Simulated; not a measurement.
Species: Th XXIV. Configuration: [Kr] 4d10 4f14 5s2 5p5. All-electron calculation, Dirac Kohn-Sham, BLYP, spin-unpolarised, spherical densities, finite nucleus; open shells fill j = l - 1/2 first; Fermi nuclear charge, rms radius 5.7848 fm. Program: a radial shooting solver on a logarithmic mesh with Libxc functionals.

Radial electron density D(r) = 4 pi r^2 rho(r):

```
   r/bohr * D(r) (the largest magnitude, 173, reaches the edge; | marks zero)
 0.002081 |               *
 0.002384 |                  *
 0.002709 |                     *
 0.003104 |                        *
 0.003528 |                           *
 0.004042 |                              *
 0.004593 |                                 *
 0.005263 |                                    *
 0.005981 |                                       *
 0.006853 |                                         *
 0.007788 |                                          *
 0.008923 |                                           *
  0.01014 |                                           *
  0.01162 |                                          *
  0.01321 |                                        *
  0.01513 |                                       *
   0.0172 |                                      *
   0.0197 |                                      *
  0.02239 |                                       *
  0.02565 |                                          *
  0.02916 |                                             *
   0.0334 |                                                  *
  0.03796 |                                                     *
  0.04349 |                                                      *
  0.04943 |                                                     *
  0.05664 |                                                 *
  0.06437 |                                             *
  0.07375 |                                           *
  0.08382 |                                            *
  0.09603 |                                               *
   0.1091 |                                                   *
    0.125 |                                                    *
   0.1421 |                                                 *
   0.1628 |                                          *
   0.1851 |                                   *
    0.212 |                               *
    0.241 |                                *
   0.2761 |                                   *
   0.3138 |                                    *
   0.3595 |                                *
   0.4086 |                         *
   0.4681 |                  *
    0.532 |            *
   0.6095 |        *
   0.6927 |      *
   0.7936 |    *
    0.902 |  *
    1.033 |*
    1.175 *
    1.346 *
    1.529 *
    1.752 *
    1.991 *
```

D(r) has 4 maxima, at r = 0.00921, 0.0435, 0.122, 0.304 bohr, and minima at 0.0186, 0.0768, 0.219 bohr, inside which lie 2.06, 10.89, 30.36 electrons.

The calculation behind this took 0.15 s (wall time) on one thread (processor not recorded).
